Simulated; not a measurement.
Q: Charge is removed step by step from the 6s1/2 level of U+, starting from [Rn] 5f3 7s2. All-electron calculation, Dirac Kohn-Sham, PBEsol, spin-unpolarised, spherical densities, point nucleus; open shells fill j = l - 1/2 first. Program: a radial shooting solver on a logarithmic mesh with Libxc functionals. At the starting occupation the eigenvalue is -54.930 eV. Estimate the energy to remove one whole electron from this level, the eigenvalue at the end, and how far E(n) bends from a straight line.

A: Delta-SCF 60.780 eV; final eigenvalue -66.811 eV; the deviation from the straight line is -1.486 eV at 0.5 electron removed, the largest on the grid computed. Slater's transition state (half an electron removed) gives 60.736 eV. Integrating minus the eigenvalue over the occupation (Janak's theorem) gives 60.780 eV. The mean slope of the eigenvalue, de/dn, is 11.9 eV per electron.

Time and hardware: 9 timed runs behind this needed 0.29 to 0.31 s of wall time each (median 0.3 s), on one thread (processor not recorded).
